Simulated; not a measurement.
Q: All-electron atom: the actinium ion Ac2+ in [Rn] 7s1 (the NIST ground configuration). Calculated with a radial shooting solver on a logarithmic mesh with Libxc functionals: Dirac Kohn-Sham, LDA (Slater exchange, Perdew-Wang correlation), spin-unpolarised, spherical densities, finite nucleus; Fermi nuclear charge, rms radius 5.6697 fm. Some entries of the table are withheld. Estimate them.

| orbital | occ. | eigenvalue (Ry) | r(max) (bohr) | <1/r> (bohr^-1) |
|---|---|---|---|---|
| 1s1/2 | 2 | -7841.686 | 0.008624 | 115.5 |
| 2s1/2 | 2 | -1447.223 | 0.05108 | 29.01 |
| 2p1/2 | 2 | -1395.596 | (1) | 28.99 |
| 2p3/2 | 4 | -1157.013 | (2) | 21.93 |
| 3s1/2 | 2 | -361.5851 | 0.1440 | (3) |
| 3p1/2 | 2 | -337.8129 | 0.1334 | 10.51 |
| 3p3/2 | 4 | -283.3476 | 0.1505 | 8.645 |
| 3d3/2 | 4 | -244.6423 | 0.1160 | 8.551 |
| 3d5/2 | 6 | -233.3941 | 0.1206 | 8.162 |
| 4s1/2 | 2 | -90.53462 | 0.3211 | 4.533 |
| 4p1/2 | 2 | -79.88897 | 0.3172 | 4.428 |
| 4p3/2 | 4 | -65.91756 | 0.3510 | 3.782 |
| 4d3/2 | 4 | -48.66365 | 0.3394 | (4) |
| 4d5/2 | 6 | -46.07224 | 0.3492 | (5) |
| 4f5/2 | 6 | -23.43729 | 0.2995 | 3.180 |
| 4f7/2 | 8 | -22.78449 | 0.3039 | 3.129 |
| 5s1/2 | 2 | -20.25313 | 0.6748 | 1.985 |
| 5p1/2 | 2 | -16.22653 | 0.6970 | 1.873 |
| 5p3/2 | 4 | -13.06995 | 0.7698 | 1.635 |
| 5d3/2 | 4 | (6) | 0.8441 | 1.404 |
| 5d5/2 | 6 | (7) | 0.8690 | 1.354 |
| 6s1/2 | 2 | -4.00882 | 1.461 | 0.8302 |
| 6p1/2 | 2 | -2.87823 | 1.604 | 0.7329 |
| 6p3/2 | 4 | -2.36388 | 1.797 | 0.6405 |
| 7s1/2 | 1 | -1.09728 | 3.393 | 0.3451 |

A: 
(1) 2p1/2 r(max) (bohr): 0.03672
(2) 2p3/2 r(max) (bohr): 0.04528
(3) 3s1/2 <1/r> (bohr^-1): 10.59
(4) 4d3/2 <1/r> (bohr^-1): 3.600
(5) 4d5/2 <1/r> (bohr^-1): 3.463
(6) 5d3/2 eigenvalue (Ry): -7.17765
(7) 5d5/2 eigenvalue (Ry): -6.72121

The run behind this took 0.22 s on one thread (processor not recorded).
